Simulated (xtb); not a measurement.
The xtb input:
```
$ xtb mol.xyz --gfn 2 --opt vtight --json

# file mol.xyz
7

C      0.19103272     0.53065131    -0.03209621
N      0.14200196    -0.88526467     0.01206807
H     -0.88494909     1.01784882     0.00632968
H     -0.43885442    -1.24184892     0.79986061
H     -0.38317354    -1.19305497    -0.77627793
H      0.64573538     0.94725505     0.87916648
H      0.67102139     0.91938769    -0.85223711
```

Predict the dipole moment from xtb with GFN2-xTB.

1.46 D

Give the total energy at the end of the optimisation at the level GFN2-xTB.

-7.587183 Ha

Estimate the HOMO-LUMO gap that GFN2-xTB returns for this input.

11.55 eV
